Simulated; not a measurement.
Rg, configuration [Rn] 5f14 6d10 7s1 (a chosen configuration; the ground configuration is not known).

All-electron calculation, scalar-relativistic Kohn-Sham, r2SCAN, spin-polarised, spherical densities, finite nucleus; open shells are filled with parallel spins first (spin-orbit coupling, left out, can overturn this in heavy ions); meta-GGA in the generalised Kohn-Sham scheme; Fermi nuclear charge, rms radius 6.05 fm (estimated from 0.836 A^(1/3) + 0.57 fm); hard spherical wall at 12 bohr. Program: a radial shooting solver on a logarithmic mesh with Libxc functionals.

Energy parts (hartree):
total: -45787.0757
kinetic: 60120.1213
electron-nucleus: -121612.0887
Hartree: 16375.3284
exchange-correlation: -670.4367

Orbitals (lengths in bohr, moments of r in powers of bohr):
| orbital | occ. | eigenvalue (hartree) | <r^2> | <r^4> |
|---|---|---|---|---|
| 1s up | 1 | -6896.642 | 0.0001452 | 6.598e-08 |
| 1s down | 1 | -6896.642 | 0.0001452 | 6.598e-08 |
| 2s up | 1 | -1399.063 | 0.002113 | 8.077e-06 |
| 2s down | 1 | -1399.063 | 0.002113 | 8.077e-06 |
| 2p up | 3 | -1058.001 | 0.002181 | 9.651e-06 |
| 2p down | 3 | -1058.001 | 0.002181 | 9.651e-06 |
| 3s up | 1 | -374.4817 | 0.01373 | 0.0002871 |
| 3s down | 1 | -374.4814 | 0.01373 | 0.0002871 |
| 3p up | 3 | -283.1748 | 0.01639 | 0.0004213 |
| 3p down | 3 | -283.1745 | 0.01639 | 0.0004213 |
| 3d up | 5 | -226.4805 | 0.01400 | 0.0003402 |
| 3d down | 5 | -226.4802 | 0.01400 | 0.0003402 |
| 4s up | 1 | -106.5047 | 0.06138 | 0.005364 |
| 4s down | 1 | -106.5041 | 0.06138 | 0.005364 |
| 4p up | 3 | -76.89918 | 0.07726 | 0.008624 |
| 4p down | 3 | -76.89842 | 0.07726 | 0.008624 |
| 4d up | 5 | -55.22878 | 0.08346 | 0.01053 |
| 4d down | 5 | -55.22800 | 0.08346 | 0.01053 |
| 4f up | 7 | -34.98284 | 0.07580 | 0.009680 |
| 4f down | 7 | -34.98218 | 0.07580 | 0.009680 |
| 5s up | 1 | -27.18206 | 0.2395 | 0.07946 |
| 5s down | 1 | -27.18159 | 0.2395 | 0.07945 |
| 5p up | 3 | -17.43945 | 0.3195 | 0.1434 |
| 5p down | 3 | -17.43878 | 0.3194 | 0.1434 |
| 5d up | 5 | -9.57795 | 0.4114 | 0.2482 |
| 5d down | 5 | -9.57661 | 0.4114 | 0.2482 |
| 5f up | 7 | -2.35152 | 0.6214 | 0.6592 |
| 5f down | 7 | -2.35011 | 0.6213 | 0.6580 |
| 6s up | 1 | -4.68444 | 1.017 | 1.460 |
| 6s down | 1 | -4.68444 | 1.017 | 1.458 |
| 6p up | 3 | -2.10911 | 1.629 | 3.923 |
| 6p down | 3 | -2.10853 | 1.617 | 3.840 |
| 6d up | 5 | -0.24887 | 4.096 | 32.04 |
| 6d down | 5 | -0.22968 | 3.991 | 30.74 |
| 6f up | 0 | 0.15356 | 65.59 | 4948 |
| 6f down | 0 | 0.15305 | 65.18 | 4899 |
| 7s up | 1 | -0.33274 | 7.333 | 84.93 |
| 7s down | 0 | -0.28741 | 7.531 | 92.06 |
| 7p up | 0 | -0.01802 | 23.21 | 897.2 |
| 7p down | 0 | -0.00283 | 27.12 | 1176 |
| 7d up | 0 | 0.09611 | 57.86 | 4028 |
| 7d down | 0 | 0.09515 | 57.25 | 3959 |

The highest occupied level is 6d down at -6.250 eV. The configuration is held as typed, so some empty levels lie below it. Spin moment in Bohr magnetons: 1. The pressure on the wall is 0.0000418 GPa. The density falls to 0.001 e/bohr^3 at r = 4.32 bohr. The electron density at the nucleus is 3.695e+07 e/bohr^3 (large components only). Summed over all electrons, <r^2> = 77.51 bohr^2, which gives a Langevin (diamagnetic) susceptibility term of -61.4 x 10^-6 cm^3/mol. The spin density at the nucleus is 1530 e/bohr^3 (1s 6, 2s 3, 3s 1, 4s -0, 5s 2, 6s 17, 7s 1501).

Cost: the run behind this took 0.35 s on one thread (processor not recorded).
